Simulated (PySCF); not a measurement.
The aim was a calculation of CHF₂, charge +1, singlet, at a GFN2-xTB geometry (a state made from the parent by changing its charge) with M062X/6-31+G*, TDA run with PySCF.

PySCF was given this input:
```python
from pyscf import gto, scf, dft, tdscf

mol = gto.Mole()
mol.atom = '''
    F    -1.05892670   -0.21216398    0.00558736
    C     0.00489884    0.41835995    0.00415199
    F     1.05367012   -0.23674659   -0.01004255
    H     0.01791615    1.53003546    0.01518476
'''
mol.basis = '6-31+g*'
mol.charge = 1
mol.verbose = 4
mol.build()

mf = dft.RKS(mol)
mf.xc = 'm062x'
mf.kernel()
td = mf.TDA()
td.nstates = 5
td.analyze()
td.kernel()
```

Output, abridged:

```
SCF max_cycles = 50
direct_scf = True
direct_scf_tol = 1e-13
XC library pyscf.dft.libxc version 7.1.2
    S. Lehtola, C. Steigemann, M. J. T. Oliveira, and M. A. L. Marques,  SoftwareX 7, 1–5 (2018)
XC functionals = m062x
    Y. Zhao and D. G. Truhlar,  Theor. Chem. Acc. 120, 215 (2008)
    Y. Zhao and D. G. Truhlar,  Theor. Chem. Acc. 120, 215 (2008)
radial grids:
    Treutler-Ahlrichs [JCP 102, 346 (1995); DOI:10.1063/1.469408] (M4) radial grids

becke partition: Becke, JCP 88, 2547 (1988); DOI:10.1063/1.454033
pruning grids: <function nwchem_prune>
grids dens level: 3
symmetrized grids: False
atomic radii adjust function: <function treutler_atomic_radii_adjust>
small_rho_cutoff = 0
Set gradient conv threshold to 3.16228e-05
Initial guess from minao.
tot grids = 52456
init E= -238.852421701375
  HOMO = -0.471770287391189  LUMO = -0.0618976957107304  gap/eV = 11.15320
cycle= 1 E= -237.780667631704  delta_E= 1.07  |g|= 0.735  |ddm|= 1.75
  HOMO = -0.893122140733744  LUMO = -0.495559361044894  gap/eV = 10.81823
cycle= 2 E= -237.801442015652  delta_E= -0.0208  |g|= 0.792  |ddm|= 0.944
  HOMO = -0.88485741220488  LUMO = -0.39498529578417  gap/eV = 13.33010
cycle= 3 E= -237.906915944804  delta_E= -0.105  |g|= 0.127  |ddm|= 0.473
  HOMO = -0.857455086441177  LUMO = -0.366109976430836  gap/eV = 13.37018
cycle= 4 E= -237.909284408047  delta_E= -0.00237  |g|= 0.00899  |ddm|= 0.0686
  HOMO = -0.856911449402331  LUMO = -0.364455028103162  gap/eV = 13.40042
cycle= 5 E= -237.909308445821  delta_E= -2.4e-05  |g|= 0.00112  |ddm|= 0.013
  HOMO = -0.856980756700265  LUMO = -0.364271761666762  gap/eV = 13.40729
cycle= 6 E= -237.909308992734  delta_E= -5.47e-07  |g|= 0.000199  |ddm|= 0.00217
  HOMO = -0.857033134135655  LUMO = -0.36431406431397  gap/eV = 13.40757
cycle= 7 E= -237.90930900934  delta_E= -1.66e-08  |g|= 2.87e-05  |ddm|= 0.000383
  HOMO = -0.85703195899962  LUMO = -0.364308250372355  gap/eV = 13.40770
cycle= 8 E= -237.909309009609  delta_E= -2.69e-10  |g|= 1.76e-05  |ddm|= 4.21e-05
  HOMO = -0.857031986940326  LUMO = -0.364307620951171  gap/eV = 13.40771
Extra cycle  E= -237.909309009583  delta_E= 2.6e-11  |g|= 2.29e-05  |ddm|= 2.17e-05
converged SCF energy = -237.909309009583
Traceback (most recent call last):
  File "input.py", line 20, in <module>
  File "site-packages/pyscf/tdscf/rhf.py", line 416, in analyze
TypeError: unsupported operand type(s) for *: 'NoneType' and 'float'
```

**Question.** Diagnose this run.

**Answer.** td.analyze() was called ahead of td.kernel(). The run stops with an error: `TypeError: unsupported operand type(s) for *: 'NoneType' and 'float'`. Mend: kernel first.
```diff
 td.nstates = 5
+td.kernel()
 td.analyze()
-td.kernel()
```
The mended run converges to -237.90931 Eh.
